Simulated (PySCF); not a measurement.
Isomers of C2H5NSi. Isolated molecules, 0 K electronic values unless said otherwise. One relaxed conformer stands for each flexible species; it need not be the lowest. Strings in code marks are SMILES.

Level of theory: M06-2X/def2-TZVP // B3LYP-D3(BJ)/def2-TZVP run with PySCF. All candidates: neutral, multiplicity 1. Excitations are Tamm–Dancoff values on a coarser integration grid. The basis has no diffuse functions, so Rydberg states are missing or too high.

```yaml
S1 excitation (TDA): 2.96 eV
T1 excitation (TDA): 1.72 eV
HOMO–LUMO gap: 5.75 eV
```

Q: Say which member has these values.
(A) `C[SiH]=C=N`
(B) `NC#C[SiH3]`
(C) `CN=C=[SiH2]`
(D) `C=NC=[SiH2]` (C–N–C–Si torsion 180°)

A: A, `C[SiH]=C=N`. The others give `NC#C[SiH3]`: 4.92 eV, 4.77 eV, 8.94 eV; `CN=C=[SiH2]`: 3.51 eV, 3.10 eV, 6.66 eV; `C=NC=[SiH2]` (C–N–C–Si torsion 180°): 4.15 eV, 2.11 eV, 6.03 eV
